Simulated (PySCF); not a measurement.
Gas-phase reaction: Sn(CH3)4 = SnH4 + C4H8 (1-butene)

Energies from PySCF, thermal terms from the rigid-rotor harmonic-oscillator model, ideal gas at 1 bar. S°(298 K) at PBE0/def2-TZVP differs from the NASA 1993 table for C4H8 (1-butene) (-15 J/mol/K); whether the harmonic model or the table's entry is off was not settled. † marks an energy on the PBE0/def2-TZVP geometry and frequencies. CCSD(T) freezes the core. All species are closed-shell singlets. B3LYP is the form with VWN-RPA correlation. Sn: scalar-relativistic def2 core potential, no spin-orbit coupling. CCSD(T) isn't extrapolated to the basis-set limit. The harmonic model lacks anharmonicity and excited electronic states, which grow with temperature; levels with a mode under 35 cm⁻¹ are left out. Internal rotation in Sn(CH3)4, C4H8 (1-butene) is treated as a harmonic vibration of one conformer, which makes the entropy rough.

ΔH° and ΔS° at 298 K: B3LYP/def2-TZVP† 142 kJ, 110 J/K; BLYP/def2-TZVP† 134 kJ, 110 J/K; CCSD(T)/def2-SVP† 122 kJ, 110 J/K; HF/def2-TZVP† 117 kJ, 110 J/K; M06-2X/def2-TZVP† 187 kJ, 110 J/K.

With the heat capacities included, give log10 K (1 bar) at 600, 800, 1000, 1600, 2500 K from B3LYP/def2-TZVP†, BLYP/def2-TZVP†, CCSD(T)/def2-SVP†, HF/def2-TZVP†, M06-2X/def2-TZVP†.


```json
[
 {"T (K)": "600", "B3LYP/def2-TZVP†": "-6.8", "BLYP/def2-TZVP†": "-6.2", "CCSD(T)/def2-SVP†": "-5.1", "HF/def2-TZVP†": "-4.7", "M06-2X/def2-TZVP†": "-10.7"},
 {"T (K)": "800", "B3LYP/def2-TZVP†": "-3.9", "BLYP/def2-TZVP†": "-3.4", "CCSD(T)/def2-SVP†": "-2.6", "HF/def2-TZVP†": "-2.3", "M06-2X/def2-TZVP†": "-6.8"},
 {"T (K)": "1000", "B3LYP/def2-TZVP†": "-2.2", "BLYP/def2-TZVP†": "-1.8", "CCSD(T)/def2-SVP†": "-1.1", "HF/def2-TZVP†": "-0.9", "M06-2X/def2-TZVP†": "-4.5"},
 {"T (K)": "1600", "B3LYP/def2-TZVP†": "0.4", "BLYP/def2-TZVP†": "0.6", "CCSD(T)/def2-SVP†": "1.0", "HF/def2-TZVP†": "1.1", "M06-2X/def2-TZVP†": "-1.1"},
 {"T (K)": "2500", "B3LYP/def2-TZVP†": "1.8", "BLYP/def2-TZVP†": "1.9", "CCSD(T)/def2-SVP†": "2.2", "HF/def2-TZVP†": "2.3", "M06-2X/def2-TZVP†": "0.8"}
]
```
